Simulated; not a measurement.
Results of a calculation; reference values are marked as such.
Species: neutral protactinium. Configuration: [Rn] 5f2 6d1 7s1 7p1 (not the ground configuration). Level of theory: Dirac Kohn-Sham, PBEsol, spin-unpolarised, spherical densities, finite nucleus; open shells fill j = l - 1/2 first; Fermi nuclear charge, rms radius 5.6995 fm (a radial shooting solver on a logarithmic mesh with Libxc functionals).

Unscreened Slater integrals over Kohn-Sham orbitals (hartree). Large and small components are both included. Empty in this configuration: 6d5/2.

| integral | value |
|---|---|
| F0(7p1/2,7p1/2) | 0.17055 |
| F0(7p1/2,6d3/2) | 0.20198 |
| G1(7p1/2,6d3/2) | 0.067152 |
| F0(7p1/2,5f5/2) | 0.21833 |
| G2(7p1/2,5f5/2) | 0.012586 |
| F0(7p1/2,7s1/2) | 0.18988 |
| G1(7p1/2,7s1/2) | 0.11843 |
| F0(7p1/2,6d5/2) | 0.19938 |
| G3(7p1/2,6d5/2) | 0.050201 |
| F0(6d3/2,6d3/2) | 0.28914 |
| F2(6d3/2,6d3/2) | 0.14786 |
| F0(6d3/2,5f5/2) | 0.35752 |
| F2(6d3/2,5f5/2) | 0.12454 |
| G1(6d3/2,5f5/2) | 0.092838 |
| G3(6d3/2,5f5/2) | 0.063758 |
| F0(6d3/2,7s1/2) | 0.24414 |
| G2(6d3/2,7s1/2) | 0.093170 |
| F0(6d3/2,6d5/2) | 0.28029 |
| F2(6d3/2,6d5/2) | 0.14266 |
| G2(6d3/2,6d5/2) | 0.14233 |
| G4(6d3/2,6d5/2) | 0.092864 |
| F0(5f5/2,5f5/2) | 0.58421 |
| F2(5f5/2,5f5/2) | 0.28072 |
| F4(5f5/2,5f5/2) | 0.17985 |
| F0(5f5/2,7s1/2) | 0.27594 |
| G3(5f5/2,7s1/2) | 0.022556 |
| F0(5f5/2,6d5/2) | 0.34048 |
| F2(5f5/2,6d5/2) | 0.11310 |
| F4(5f5/2,6d5/2) | 0.061468 |
| G1(5f5/2,6d5/2) | 0.080333 |
| G3(5f5/2,6d5/2) | 0.055622 |
| G5(5f5/2,6d5/2) | 0.040657 |
| F0(7s1/2,7s1/2) | 0.22052 |
| F0(7s1/2,6d5/2) | 0.23932 |
| G2(7s1/2,6d5/2) | 0.098252 |
| F0(6d5/2,6d5/2) | 0.27222 |
| F2(6d5/2,6d5/2) | 0.13850 |
| F4(6d5/2,6d5/2) | 0.090209 |

The run behind this took 0.21 s of wall time on one thread (processor not recorded).
